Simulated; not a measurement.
Harmonic frequencies (cm⁻¹) at PBE0-D4/def2-TZVP from the program: 69, 229, 253, 494, 579, 661, 726, 826, 840, 876, 886, 1010, 1042, 1266, 1303, 1780, 2144, 2153, 2160, 3103, 3226.

Problem. Which molecule is it?
A. `CC(O)F`
B. `C1=[N][GeH2][CH2]1`
C. `[GeH3][CH]1C=N1`
D. `[GeH3][N]1C=C1`

Solution. C.

Wall times of runs on species here: PBE0-D4/def2-TZVP vibrational analysis (4 runs), 2.4 to 3.9 min each. They ran on 2 threads of various Arm Neoverse and Intel Xeon processors. Shared hosts; development build.
